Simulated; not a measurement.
A set of 12 reactions (redistribution), with CCSD(T)/CBS values in kJ/mol:

```json
{"reaction": "`CN(C)[Si](O)(O)O` + `C=C[SiH2]S` → `C=C[Si](O)(O)O` + `CN(C)[SiH2]S`", "ΔE": "4.3"}
{"reaction": "`[OH][SbH][CH2][SiH3]` + `C[O][GeH2][OH]` → `[OH][GeH2][O][SiH3]` + `C[CH2][SbH][OH]`", "ΔE": "-149.5"}
{"reaction": "`[AlH2]/[N]=C\\[SeH]` + `BC[SiH2]Cl` → `[AlH2][SiH2]Cl` + `BC/N=C/[SeH]`", "ΔE": "181.3"}
{"reaction": "`F[Si]O[SiH3]` + `CO[SiH2]CS` → `[SiH3]O[Si]S` + `CO[SiH2]CF`", "ΔE": "153.1"}
{"reaction": "`BN[SiH2]F` + `OCC1=CB1` → `BN[SiH2]CO` + `FC1=CB1`", "ΔE": "236.1"}
{"reaction": "`CN(C)[Si](O)(O)O` + `FB[SeH]` → `O[Si](O)(O)[SeH]` + `CN(C)BF`", "ΔE": "-73.4"}
{"reaction": "`[OH][Zr]([F])([F])[Br]` + `[OH][AlH][CH2][SeH]` → `[OH][Zr]([F])([F])[SeH]` + `[OH][AlH][CH2]Br`", "ΔE": "79.6"}
{"reaction": "`CC1=CC(C(F)(F)F)=[O+][Ti-]([OH])([OH])([Cl])[O]1` + `FBN([SiH3])[SiH3]` → `CC1=CC(C(F)(F)F)=[O+][Ti-]([OH])([F])([Cl])[O]1` + `OBN([SiH3])[SiH3]`", "ΔE": "-25.8"}
{"reaction": "`B[AsH2]` + `C[SiH]([SiH3])C=S` → `C[SiH]([SiH3])[AsH2]` + `BC=S`", "ΔE": "-34.6"}
{"reaction": "`[CH3][Al]([OH])[AlH2]` + `BC(=C)O` → `B[C](=C)[AlH2]` + `[CH3][Al]([OH])[OH]`", "ΔE": "-203.9"}
{"reaction": "`[CH3][Al]([CH3])[N]=C=O` + `C#C[Si](F)(Cl)Cl` → `C#[C][Al]([CH3])[CH3]` + `O=C=N[Si](F)(Cl)Cl`", "ΔE": "29.7"}
{"reaction": "`C#C[SiH2]CCl` + `[NH2][GeH]([OH])[SH]` → `C#C[SiH2]S` + `[NH2][GeH]([OH])[CH2]Cl`", "ΔE": "-0.3"}
```

Computed with an electronic-structure code on PBE0-D4/def2-TZVP structures; ΔE is electronic, products minus reactants. CCSD(T)/CBS is the MP2 limit (def2-TZVPP, def2-QZVPP) plus CCSD(T) − MP2 in def2-TZVPP, frozen cores. This one scheme is used for every species. Double bonds are as drawn, so ΔE can hold a change between cis and trans. Functionals use def2-TZVPP. B3LYP here is the variant with VWN-RPA as its local correlation; programs differ in this. Elements past krypton have def2 core potentials. For As, Br, Ge, Sb, Se, Ti, Zr outer-core shells are correlated without core-valence functions, which leaves a few kJ/mol of doubt a bond. Scalar relativity is left out up to krypton. One conformer a species, not always the lowest. Close contacts that the SMILES don't draw, and that count in the energies: Se···Al 2.72 Å in `[OH][AlH][CH2][SeH]`; Br···Al 2.72 Å in `[OH][AlH][CH2]Br`; S···B 2.17 Å in `BC=S`.

Problem. Give the mean, mean absolute and largest difference (level minus CCSD(T)/CBS, kJ/mol) for: r2SCAN-D4, PBE0-D4, ωB97M-V, B2PLYP, PBE, B3LYP, HF/def2-TZVPP, MP2/def2-TZVPP, SCS-MP2/def2-TZVPP, CCSD(T)/def2-TZVPP, MP2/def2-QZVPP, HF/CBS(def2), MP2/CBS(def2), CCSD/CBS(def2). (Best estimate.)

Solution. Computed: 
```csv
level,mean,mean absolute,largest
r2SCAN-D4,-1.0,6.8,14.3
PBE0-D4,-1.8,9.2,28.2
ωB97M-V,-1.2,3.6,-9.3
B2PLYP,-0.4,2.4,5.9
PBE,-3.0,14.0,42.3
B3LYP,-1.4,5.2,-13.6
HF/def2-TZVPP,0.5,6.8,24.7
MP2/def2-TZVPP,0.9,5.0,-16.7
SCS-MP2/def2-TZVPP,0.7,3.4,-11.1
CCSD(T)/def2-TZVPP,0.2,1.8,-4.4
MP2/def2-QZVPP,0.9,5.8,-19.2
HF/CBS(def2),0.7,7.2,25.4
MP2/CBS(def2),0.7,6.4,-20.3
CCSD/CBS(def2),0.2,1.8,5.3
```

The largest T1 diagnostic in the set is 0.021, for `BC=S` (customary mark 0.02).

CCSD(T)/CBS is a level of theory with its own doubt, and the functionals carry their triple-zeta basis error, so these figures describe this set and don't rank the functionals.

Wall times of runs on species here (5 to 20 atoms): PBE0-D4/def2-TZVPP single point (47 runs), 0.7 to 15 s each on 2 to 11 threads, plus one NVIDIA H100 GPU for 3 of the runs; B97M-V/def2-TZVPP single point (34 runs), 1.6 to 30 s each on 2 to 11 threads, plus one NVIDIA H100 GPU for 3 of the runs; wB97M-V/def2-TZVPP single point (47 runs), 2.2 to 36 s each on 2 to 11 threads, plus one NVIDIA H100 GPU for 3 of the runs; PBE0-D4/def2-TZVP relaxation (47 runs), 4.6 s to 3.6 min each on 2 to 11 threads, plus one NVIDIA H100 GPU for 5 of the runs; CCSD(T)/def2-TZVPP single point (47 runs), 1.8 s to 14 min each on 2 to 11 threads, plus one NVIDIA H100 GPU for 6 of the runs; PBE0-D4/def2-TZVP vibrational analysis (32 runs), 20 s to 6.5 min each on 2 to 4 threads, plus one NVIDIA H100 GPU for one of the runs. They ran on various AMD EPYC, Arm Neoverse and Intel Xeon processors (where recorded). Some hosts and some GPUs were shared, so the times are rough. The program was a development build.
